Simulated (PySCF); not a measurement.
Al(H)(Cl)2(SH2) (AlCl2H3S), SMILES S.[AlH]([Cl])[Cl] (of its parts, which are bonded in the computed structure), neutral, multiplicity 1. Atoms are numbered in the order given.

```xyz
7

Al     0.7250    -0.3748     0.0000
H      2.2934    -0.2547     0.0000
Cl    -0.2740    -0.9303     1.7958
Cl    -0.2740    -0.9303    -1.7958
S     -0.0334     2.0666     0.0000
H     -0.9339     1.8460     0.9857
H     -0.9339     1.8460    -0.9857
```
Charge 0, spin multiplicity 1.

The structure is a stationary point at PBE0-D3(BJ)/def2-SVP.

Method: ωB97X/def2-TZVP (PySCF).

Atomic charges (e):

```
atom  meta-Löwdin  Löwdin    IAO
----  -----------  ------  -----
Al1          0.65   -0.85   0.78
H2          -0.16   -0.12  -0.23
Cl3         -0.39    0.22  -0.42
Cl4         -0.39    0.22  -0.42
S5           0.00    0.36   0.00
H6           0.14    0.08   0.14
H7           0.14    0.08   0.14
```
